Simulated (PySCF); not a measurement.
Al(H)(Cl)2(NH3) (AlCl2H4N), SMILES N.[Cl][AlH][Cl] (of its parts, which are bonded in the computed structure), neutral, multiplicity 1. Atoms are numbered in the order given.

```xyz
8

Al     0.6446    -0.1217     0.0000
H      2.1886    -0.4610     0.0000
Cl    -0.2071     0.6543     1.8026
Cl    -0.2071     0.6543    -1.8026
N     -0.2961    -1.9278     0.0000
H     -0.8935    -1.9882     0.8278
H      0.3339    -2.7316     0.0000
H     -0.8935    -1.9882    -0.8278
```

The structure is a stationary point at PBE0-D3(BJ)/def2-SVP.

The numbers are results of PBE0-D3(BJ)/def2-SVP (PySCF), not measurements.

Frequencies are harmonic and unscaled.

Computed vibrational spectrum:
```tsv
mode	ν (cm⁻¹)	IR (km/mol)	moving atoms (share of kinetic energy)
1	82	0.0	H 99 %
2	142	4.8	N 39 %, Cl 29 %, H 25 %
3	145	8.7	Cl 68 %, Al 16 %, N 11 %
4	188	11.5	Al 34 %, Cl 30 %, H 18 %, N 18 %
5	445	15.7	Cl 43 %, Al 29 %, N 17 %, H 11 %
6	463	17.4	Al 40 %, N 34 %, H 14 %, Cl 12 %
7	520	49.5	Al 44 %, Cl 36 %, H 16 %
8	557	99.9	H 82 %, Al 13 %
9	597	4.1	H 87 %
10	716	169.3	H 81 %, N 11 %
11	724	326.3	H 74 %, Al 18 %
12	1218	244.7	H 82 %, N 18 %
13	1609	24.9	H 95 %
14	1621	22.1	H 95 %
15	1965	202.6	H 97 %
16	3478	24.5	H 98 %
17	3604	72.7	H 92 %, N 8 %
18	3617	66.5	H 92 %, N 8 %
```
